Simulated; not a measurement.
The numbers below are computed, except where a source is named.
Ac IV, 86 electrons, occupied as [Rn]. Code: a radial shooting solver on a logarithmic mesh with Libxc functionals. Model: Dirac Kohn-Sham, PBE, spin-unpolarised, spherical densities, finite nucleus; Fermi nuclear charge, rms radius 5.6697 fm.

Normalised radial functions P(r) = r R(r) (large component), r in bohr:

```
   r/bohr * 5p1/2, o 6p1/2 (the largest magnitude, 1.23, reaches the edge; | marks zero, & curves that meet)
 0.001179                             o*
 0.001845                             o*
 0.002864                             |&
 0.004483                             |o*
  0.00696                             |o *
  0.01089                             | o  *
  0.01692                             |  o    *
  0.02627                             |   o    *
  0.04111                             | o   *
  0.06383                          * o|
  0.09991                 *      o    |
   0.1551                          * o|
   0.2428                             |      o         *
    0.377                             o   *
   0.5854  *                o         |
   0.9162     *                       | o
    1.423                       *     |                  o
    2.227                             *             o
    3.457                             *   o
    5.411                             &
```

5p1/2: eigenvalue -228.20 eV, 3 radial nodes at r = 0.0555, 0.165, 0.397 bohr, <r> = 0.748 bohr, 90 % of the charge inside 1.07 bohr. 6p1/2: eigenvalue -46.369 eV, 4 radial nodes at r = 0.0553, 0.163, 0.382, 0.883 bohr, <r> = 1.78 bohr, 90 % of the charge inside 2.54 bohr.

Time and hardware: the calculation behind this took 0.19 s (wall time) on one thread (processor not recorded).
